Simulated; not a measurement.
Several starts with the same atoms were relaxed. C3H10Ga2, drawn as [CH3][GaH][C@@H](C)[GaH2]. Multiplicity 1 throughout.

Start A:

```xyz
15

C      1.9639    -1.0428     1.4455
Ga     0.3306    -0.0318     1.0226
C     -0.4020     0.0605    -0.8282
C     -1.7790    -0.5220    -0.8239
Ga    -0.4215     1.9662    -1.3486
H      2.2112    -0.9767     2.5177
H      1.8823    -2.1219     1.1892
H      2.8167    -0.6077     0.8786
H     -0.5552     0.4479     2.1419
H      0.2525    -0.5175    -1.4995
H     -1.6923    -1.5836    -0.4807
H     -2.4701     0.0517    -0.1902
H     -2.1738    -0.5819    -1.8629
H     -1.0229     2.9718    -0.3306
H      1.0597     2.4877    -1.8311
```
Charge 0, spin multiplicity 1.

Level of theory: PBE/def2-TZVP, restricted.

```tsv
	start	first stationary point	final structure	point group; torsions C1-Ga2-C3-Ga5, H6-C1-Ga2-C3, Ga2-C3-C4-H11 (°)	ΔE (kcal/mol)
A	torsions set: C1-Ga2-C3-Ga5 = -120 deg, H6-C1-Ga2-C3 = 180 deg, Ga2-C3-C4-H11 = -60 deg	minimum	same bonds	C1; -65, 119, -53	0.0
B	torsions set: C1-Ga2-C3-Ga5 = -60 deg, H6-C1-Ga2-C3 = 120 deg, Ga2-C3-C4-H11 = 120 deg	minimum	same bonds	C1; -65, 118, 67	0.0
C	torsions set: C1-Ga2-C3-Ga5 = 120 deg, H6-C1-Ga2-C3 = -60 deg, Ga2-C3-C4-H11 = 180 deg	minimum	same bonds	C1; 118, -115, -171	0.1
D	flat 2D drawing with 0.05 A of noise	minimum	same bonds	C1; -65, -2, 67	0.0
E	torsions set: C1-Ga2-C3-Ga5 = 120 deg, H6-C1-Ga2-C3 = 120 deg, Ga2-C3-C4-H11 = -60 deg	minimum	same bonds	C1; 117, 130, -51	0.1
F	torsions set: C1-Ga2-C3-Ga5 = -60 deg, H6-C1-Ga2-C3 = -120 deg, Ga2-C3-C4-H11 = 180 deg	minimum	same bonds	C1; -65, -123, -174	0.0
G	force-field geometry of the drawing	minimum	same bonds	C1; 118, -115, -51	0.1
```

ΔE is the electronic energy of the final structure above the lowest one found. Bonds are judged by distance (1.2 times the sum of covalent radii, 1.32 for bridging hydrogen, 1.5 where pieces are held stiffly; atoms across a flat four-ring of two O, N, S or halogen bridges, and doubly bridged s-block atoms, are not joined). These are local relaxations, not a global search.
